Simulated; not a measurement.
Results of a calculation; reference values are marked as such.
Task: Code: a radial shooting solver on a logarithmic mesh with Libxc functionals. Model: scalar-relativistic Kohn-Sham, LB94 model potential, spin-unpolarised, spherical densities, finite nucleus; Fermi nuclear charge, rms radius of each element as measured or else 0.836 A^(1/3) + 0.57 fm. Response by self-consistent Sternheimer equations with the Hartree and adiabatic LDA kernel, the relativistic mass of each level held fixed and spin-orbit coupling left out. For heavy and open-shell atoms this level of theory can miss by tens of per cent. Rank Ra, Ra2+, Ra5+, Ra+, Ra6+, Ra4+, Ra3+ (NIST ground configurations) by static dipole polarisability, largest first.

Result: Ra 168.4, Ra+ 69.32, Ra2+ 13.64, Ra3+ 10.39, Ra4+ 8.031, Ra5+ 6.263, Ra6+ 4.905 bohr^3.

Timing: 7 timed runs behind this needed 1.4 to 1.9 s of wall time each (median 1.6 s), on one thread (processor not recorded).
